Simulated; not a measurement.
Isolated molecules relaxed with PBE0-D4/def2-TZVP; ΔE leaves out vibrations. CCSD(T)/CBS is the MP2 limit (def2-TZVPP, def2-QZVPP) plus CCSD(T) − MP2 in def2-TZVPP, frozen cores. This one scheme is used for every species. Functionals use def2-TZVPP. Elements past krypton have def2 core potentials. For In outer-core shells are correlated without core-valence functions, which leaves a few kJ/mol of doubt a bond. One conformer a species, not always the lowest. Close contacts that the SMILES don't draw, and that count in the energies: In···S 2.82 Å in `CS[CH](O)[InH2]`.

Consider the ligand exchange at the In–C bond: `CS[CH](O)[InH2]` + NH₃ → `[NH2][InH2]` + `CSCO`.

`CS[CH](O)[InH2]`:

```xyz
12

C    -0.862   -1.317   -1.049
S     0.769   -0.671   -0.644
C     0.399    0.163    0.989
O     1.444    0.008    1.889
In    0.297    2.049   -0.090
H    -1.134   -2.116   -0.358
H    -0.813   -1.717   -2.062
H    -1.614   -0.528   -1.022
H    -0.542   -0.280    1.331
H     1.552   -0.929    2.097
H    -1.231    2.376   -0.816
H     1.735    2.961   -0.265
```

NH₃:

Z-matrix (Å, degrees):
```
N
H 1 1.013
H 1 1.013 2 107.1
H 1 1.013 2 107.1 3 -114.5
```

`[NH2][InH2]`:

Cartesian coordinates in Å:
```
N -0.486 -0.926 0.146
In 0.439 0.834 -0.131
H -0.322 -1.747 -0.412
H -1.176 -1.098 0.857
H -0.025 2.074 0.955
H 1.570 0.863 -1.416
```

`CSCO`:

Z-matrix (Å, degrees):
```
C
S 1 1.799
H 1 1.090 2 107.3
H 1 1.091 2 111.0 3 119.0
H 1 1.090 2 110.4 3 -118.8
C 2 1.802 1 99.5 3 172.6
O 6 1.400 2 114.6 1 -65.4
H 6 1.097 2 104.8 1 170.7
H 6 1.091 2 109.7 1 54.3
H 7 0.963 6 107.8 2 -53.8
```

```csv
level,ΔE (kJ/mol),difference from CCSD(T)/CBS
r2SCAN-D4,-47.8,-1.1
PBE0-D4,-47.0,-0.3
B2PLYP,-57.9,-11.2
r2SCAN,-49.3,-2.6
PBE0,-52.1,-5.4
SCS-MP2/def2-TZVPP,-54.8,-8.1
CCSD/def2-TZVPP,-55.4,-8.7
CCSD(T)/def2-TZVPP,-50.2,-3.5
HF/CBS(def2),-78.7,-32.0
MP2/CBS(def2),-44.8,1.9
CCSD(T)/CBS,-46.7,0
```

Largest T1 diagnostic among the species: 0.016.

The D4 term adds +9.2 kJ/mol with B3LYP and +5.1 kJ/mol with PBE0; it sums over pairs of atoms, weighted by their polarisabilities, and B3LYP, whose exchange is more repulsive, gets the larger term. In def2-TZVPP, CCSD(T) changes the Hartree–Fock value by +27.7 kJ/mol (the triples alone add +5.2 kJ/mol) and MP2 changes it by +29.6 kJ/mol. From PBE to PBE0 (25 % exact exchange), in def2-TZVPP and without D4, ΔE moves by −3.6 kJ/mol.

B3LYP here is the variant with VWN-RPA as its local correlation; programs differ in this.

CCSD(T)/CBS has its own doubt, a few kJ/mol and more with outer-core shells, so smaller differences from it don't rank the levels.

Wall times of runs on species here (4 to 12 atoms): PBE0-D4/def2-TZVPP single point (4 runs), 0.46 to 4.8 s each on 2 threads, plus one NVIDIA H100 GPU for one of the runs; r2SCAN-D4/def2-TZVPP single point (4 runs), 1.4 to 4.5 s each on 2 threads, plus one NVIDIA H100 GPU for one of the runs; MP2/def2-QZVPP single point (3 runs), 8 to 21 s each on 2 threads, plus one NVIDIA H100 GPU for one of the runs; CCSD(T)/def2-TZVPP single point (4 runs), 1.6 to 92 s each on 2 threads, plus one NVIDIA H100 GPU for one of the runs; PBE0-D4/def2-TZVP relaxation (4 runs), 2.4 to 43 s each on 2 threads, plus one NVIDIA H100 GPU for one of the runs; PBE0-D4/def2-TZVP vibrational analysis (3 runs), 7.5 s to 2 min each on 2 threads. They ran on AMD EPYC 7B13 or AMD EPYC 7R13 (where recorded). Some hosts and some GPUs were shared, and the program was a development build.
